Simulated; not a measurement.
C2H8OSSi, SMILES `CSC(O)[SiH3]` at its PBE0-D4/def2-TZVP geometry, where that method's forces vanish. Charge 0, multiplicity 1.

```
atom    x (Å)    y (Å)    z (Å)
  C1  -0.7200  -1.5844  -1.6248
  S2  -0.4112  -1.3009   0.1259
  C3   0.1692   0.3836   0.0879
  O4   1.4659   0.4390  -0.4967
 Si5   0.1534   1.0371   1.8760
  H6   0.1934  -1.4283  -2.1976
  H7  -1.5154  -0.9343  -1.9933
  H8  -1.0338  -2.6236  -1.7286
  H9  -0.5461   0.9647  -0.5128
 H10   1.7457   1.3599  -0.5215
 H11   0.9499   2.2966   1.8833
 H12   0.7836   0.0540   2.7908
 H13  -1.2346   1.3368   2.3114
```

Q: For each bond, give half the difference of the two atoms' forces along it (eV/Å; positive pushes the atoms apart) under PBE-D4, r2SCAN-D4, B3LYP-D4, ωB97M-V in def2-TZVPP. (Estimate.)

A: The calculation gave: 
```
   bond  length (Å)  PBE-D4  r2SCAN-D4  B3LYP-D4  ωB97M-V
  C1–S2       1.800    0.18       0.17      0.25     0.12
  C1–H6       1.089    0.10      -0.04     -0.08    -0.08
  C1–H7       1.091    0.10      -0.03     -0.07    -0.08
  C1–H8       1.090    0.10      -0.05     -0.09    -0.06
  S2–C3       1.782    0.10       0.06      0.16     0.06
  C3–O4       1.423    0.35       0.36      0.35     0.29
 C3–Si5       1.904   -0.05      -0.07      0.00    -0.03
  C3–H9       1.100    0.08      -0.06     -0.16    -0.16
 O4–H10       0.963    0.39       0.01     -0.06    -0.10
Si5–H11       1.490    0.09      -0.02     -0.10    -0.12
Si5–H12       1.483    0.07      -0.03     -0.07    -0.10
Si5–H13       1.485    0.05      -0.03     -0.08    -0.09
```

B3LYP here is the variant with VWN-RPA as its local correlation; programs differ in this.

Results of the Gaussian-basis code of the program.

Wall times of runs on this molecule (13 atoms): PBE-D4/def2-TZVPP single point, 2.6 s; PBE0-D4/def2-TZVPP single point, 3.2 s; r2SCAN-D4/def2-TZVPP single point, 5 s; B3LYP-D4/def2-TZVPP single point, 5.5 s; wB97M-V/def2-TZVPP single point, 12 s; PBE0-D4/def2-TZVP relaxation, 36 s. They ran on 4 threads of Arm Neoverse V2. The hosts were shared with other jobs. The program was a development build.
